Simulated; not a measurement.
An input meant for B(OEt)3 (C₆H₁₅BO₃) (charge 0, singlet; atoms displaced at random, 0.08 Å in each coordinate).

```yaml
crystal:
  periodic: [false, false, false]
  atoms:
    - {symbol: B, position_ang: [-0.157322, -0.096240, -0.692211]}
    - {symbol: O, position_ang: [0.370205, -0.519031, 0.579082]}
    - {symbol: C, position_ang: [0.994512, 0.467756, 1.456943]}
    - {symbol: C, position_ang: [2.395791, 0.461225, 1.028467]}
    - {symbol: H, position_ang: [0.704957, 1.324658, 1.621630]}
    - {symbol: H, position_ang: [1.073148, -0.160644, 2.398788]}
    - {symbol: H, position_ang: [2.972886, 0.993917, 1.660713]}
    - {symbol: H, position_ang: [2.859657, -0.627080, 0.999213]}
    - {symbol: H, position_ang: [2.475246, 0.858634, 0.187283]}
    - {symbol: O, position_ang: [-0.053567, 1.037960, -1.464568]}
    - {symbol: C, position_ang: [-0.091419, 2.277486, -0.805506]}
    - {symbol: C, position_ang: [-1.413265, 2.440920, -0.025916]}
    - {symbol: H, position_ang: [0.764597, 2.362464, -0.150434]}
    - {symbol: H, position_ang: [-0.066298, 2.968549, -1.659054]}
    - {symbol: H, position_ang: [-1.536662, 3.467918, 0.323233]}
    - {symbol: H, position_ang: [-2.157390, 2.416167, -0.836519]}
    - {symbol: H, position_ang: [-1.708845, 1.749612, 0.799295]}
    - {symbol: O, position_ang: [-0.405311, -1.280465, -1.615832]}
    - {symbol: C, position_ang: [-0.356837, -2.653091, -0.859815]}
    - {symbol: C, position_ang: [-1.839127, -2.931264, -0.279801]}
    - {symbol: H, position_ang: [-0.307783, -3.271914, -1.927416]}
    - {symbol: H, position_ang: [0.572889, -2.760450, -0.353105]}
    - {symbol: H, position_ang: [-1.626293, -4.121137, 0.006954]}
    - {symbol: H, position_ang: [-1.987063, -2.252982, 0.800494]}
    - {symbol: H, position_ang: [-2.726937, -2.863473, -0.955434]}
basis:
  gaussian: {orbitals: def2-SVP, fitting: {mean_field: cc-pVTZ-jkfit}, final_grid: {core_spheres: 5, valence_spheres: 4, degree: 11}}
hamiltonian: {xc: {name: M06-2X}}
accuracy: high
scf: {omitted_lower_state_checks: [starts]}
output: {forces: true}
```

```sh
$ dft run in.yaml --threads 2 --pin off --events-out ev --progress --plain --max-ram 32768MiB --backend cuda --devices 0, --max-vram 18GiB
```

Shortened log:

```
Error: YAML parse error: error: line 31 column 19: hamiltonian.xc: no functional is named "M06-2X"; the names, which are not case-sensitive, are SVWN5, SPW92, PBE, PBE0, PBEsol, revPBE, revPBE0, RPBE, rPW86-PBE, HSE06, wPBEh, LC-wPBE, HISS, HF, BLYP, B3LYP, B3LYP5, BHLYP, CAM-B3LYP, r2SCAN, r2SCANh, r2SCAN0, r2SCAN50, B97, wB97, wB97X, wB97X-V, B97M-V, wB97M-V, B2PLYP, B2GP-PLYP, PBE0-DH, PBE-QIDH
29 | basis:
30 |   gaussian: {orbitals: def2-SVP, fitting: {mean_field: cc-pVTZ-jkfit}, final_grid: …
31 | hamiltonian: {xc: {name: M06-2X}}
32 | accuracy: high
33 | scf: {omitted_lower_state_checks: [starts]}
```

In this input the method's name isn't one that the program takes here. The program refused the input.

Time and hardware: the calculation behind this (25 atoms in its input) lasted 0.05 s of wall time on one NVIDIA H100 GPU, with 2 threads of AMD EPYC 7R13. The host and GPU were shared, and the program was a development build.
